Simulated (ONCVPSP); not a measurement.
## LDA (Perdew-Zunger) ONCV dataset for Zr (Z = 40), scalar-relativistic all-electron reference.

```
Element                 : zirconium (Zr)
Generator               : ONCVPSP 4.0.1
Type                    : optimised norm-conserving Vanderbilt (ONCV)
Functional              : LDA (Perdew-Zunger)
Relativity              : scalar-relativistic
Frozen core             : [Ar] 3d10
Valence charge          : 12
Reference configuration : 4s2 4p6 4d2 5s2
Partial waves           : 4s+5s: rc 2.25 bohr, ncon 3, nbas 6, qcut 4.9 1/bohr, 2 projectors; 4p: rc 1.40 bohr, ncon 4, nbas 7, qcut 5.3 1/bohr, 2 projectors, debl 3.4 Ha; 4d: rc 2.60 bohr, ncon 4, nbas 9, qcut 6.7 1/bohr, 2 projectors, debl 0.8 Ha
Local potential         : polynomial inside 1.20 bohr (lpopt 5, dvloc0 6 Ha)
Core correction         : Teter function, fcfact 4.25, rcfact 1.35
```

All-electron outer shells of the reference configuration (LDA (Perdew-Zunger), scalar-relativistic, ld1.x):

```
shell  level (eV)  outermost node (bohr)  outermost maximum (bohr)
   3d     -174.95                      –                      0.35
   4s      -54.51                   0.55                      1.08
   4p      -32.50                   0.56                      1.17
   5s       -4.60                   1.47                      3.11
   4d       -3.74                   0.58                      1.61
```

What the tests gave:

| Quantity | Value |
| --- | --- |
| Cutoffs needed | 56 Ha and 74 Ha (the cutoffs (Ha) at which the residual kinetic energy of the hardest occupied pseudo-wave falls to 1 and 0.1 mHa per electron) |
| Ghost test | no bound ghost flagged; no localised positive-energy state flagged |
| Configuration tests | 1 of 4 tests not solved or not reliable |
| rms error of d²Exc/dni dnj | 4.54 mHa without and 0.78 mHa with the model core |

Generation and tests took about 4.1 s on one core of a shared server CPU.
